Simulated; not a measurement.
`N=C=C[SiH3]` + `C[O][Al]([OH])[OH]` → `C[O][Al]([OH])[O][SiH3]` + `C=C=N`  (ligand exchange at the Si–C bond)

Isolated molecules relaxed with PBE0-D4/def2-TZVP; ΔE leaves out vibrations. CBS: MP2 limit from def2 TZ/QZ plus the TZ coupled-cluster correction, frozen cores. This one scheme is used for every species. DFT in def2-TZVPP. Each species was taken in one conformer, which may not be the lowest.

`N=C=C[SiH3]`:

Cartesian coordinates in Å:
```
N 1.090 -0.651 2.074
C 0.224 -0.389 1.263
C -0.675 -0.221 0.329
Si -0.187 0.282 -1.383
H 1.411 0.096 2.682
H -1.714 -0.383 0.597
H 1.289 0.437 -1.427
H -0.609 -0.741 -2.376
H -0.830 1.569 -1.759
```

`C[O][Al]([OH])[OH]`:

Cartesian coordinates in Å:
```
C -0.708 -1.050 1.321
O -0.605 -0.604 -0.002
Al 0.340 0.542 -0.781
O 0.174 0.806 -2.441
O 1.464 1.435 0.109
H -0.015 -0.533 1.994
H -0.496 -2.123 1.372
H -1.726 -0.891 1.692
H -0.452 0.319 -2.975
H 2.025 2.098 -0.289
```

`C[O][Al]([OH])[O][SiH3]`:

Cartesian coordinates in Å:
```
C -1.133 -1.156 1.920
O 0.036 -1.432 1.203
Al 0.822 -0.689 -0.079
O 2.253 -1.339 -0.687
O 0.203 0.705 -0.771
Si -0.049 2.016 -1.694
H -1.830 -1.997 1.840
H -0.898 -1.014 2.980
H -1.643 -0.255 1.561
H 2.641 -2.134 -0.324
H -1.270 2.726 -1.228
H 1.107 2.947 -1.606
H -0.241 1.623 -3.116
```

`C=C=N`:

Cartesian coordinates in Å:
```
C -0.176 0.254 0.920
C 0.148 0.027 -0.324
N 0.518 -0.090 -1.478
H -1.030 0.873 1.155
H 0.402 -0.185 1.721
H 0.138 -0.880 -1.994
```

| level | ΔE (kcal/mol) | difference from CCSD(T)/CBS |
| --- | --- | --- |
| LDA (SPW92) | -16.9 | 3.6 |
| BLYP-D4 | -20.0 | 0.5 |
| ωB97X-V | -20.6 | -0.1 |
| B2PLYP | -21.1 | -0.6 |
| PBE | -17.1 | 3.4 |
| PBE0 | -18.5 | 2.0 |
| r2SCAN0 | -20.4 | 0.1 |
| MP2/def2-SVP | -19.8 | 0.7 |
| CCSD/def2-TZVPP | -21.7 | -1.2 |
| MP2/def2-QZVPP | -19.9 | 0.6 |
| CCSD(T)/CBS | -20.5 | 0 |

Largest T1 diagnostic among the species: 0.015.

In def2-TZVPP, CCSD(T) changes the Hartree–Fock value by +5.1 kcal/mol (the triples alone add +1.0 kcal/mol) and MP2 changes it by +5.9 kcal/mol. From BLYP to BHLYP (50 % exact exchange), in def2-TZVPP and without D4, ΔE moves by −2.9 kcal/mol. Leaving LDA and LC-ωPBE aside and taking each functional with its dispersion term where it has one, the values, not all of them listed here, spread over 6.6 kcal/mol, from BHLYP-D4 to revPBE-D4.

CCSD(T)/CBS has its own doubt, a few kJ/mol and more with outer-core shells, so smaller differences from it don't rank the levels.

Wall times of runs on species here (6 to 13 atoms): revPBE-D4/def2-TZVPP single point (4 runs), 0.5 to 2.5 s each on 2 to 4 threads, plus one NVIDIA H100 GPU for one of the runs; LC-wPBE/def2-TZVPP single point (4 runs), 0.65 to 3.1 s each on 2 to 4 threads, plus one NVIDIA H100 GPU for one of the runs; MP2/def2-QZVPP single point (3 runs), 3.4 to 24 s each on 2 to 4 threads, plus one NVIDIA H100 GPU for one of the runs; PBE0-D4/def2-TZVP vibrational analysis (4 runs), 15 s to 2 min each on 2 to 4 threads, plus one NVIDIA H100 GPU for one of the runs. They ran on various AMD EPYC and Arm Neoverse processors. The hosts and some GPUs were shared, and the program was a development build.
